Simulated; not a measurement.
Br3+, configuration [Ar] 3d10 4s2 4p2. All-electron calculation, scalar-relativistic Kohn-Sham, RPBE, spin-polarised, spherical densities, point nucleus; open shells are filled with parallel spins first. Program: a radial shooting solver on a logarithmic mesh with Libxc functionals.

Radial electron density D(r) = 4 pi r^2 rho(r):

```
   r/bohr * D(r) (the largest magnitude, 51.4, reaches the edge; | marks zero)
 0.002442 | *
 0.003179 |   *
  0.00414 |     *
  0.00539 |        *
 0.007019 |            *
  0.00914 |                  *
   0.0119 |                         *
   0.0155 |                                 *
  0.02018 |                                        *
  0.02628 |                                             *
  0.03421 |                                             *
  0.04455 |                                         *
  0.05801 |                                     *
  0.07554 |                                       *
  0.09836 |                                               *
   0.1281 |                                                      *
   0.1668 |                                                  *
   0.2172 |                                    *
   0.2828 |                             *
   0.3682 |                                 *
   0.4794 |                                    *
   0.6243 |                           *
   0.8129 |             *
    1.059 |      *
    1.378 |   *
    1.795 |  *
    2.337 |*
    3.043 *
    3.963 *
     5.16 *
```

D(r) has 3 maxima, at r = 0.0299, 0.134, 0.450 bohr, and minima at 0.0623, 0.285 bohr, inside which lie 2.07, 11.01 electrons.

The run behind this took 0.19 s of wall time on one thread (processor not recorded).
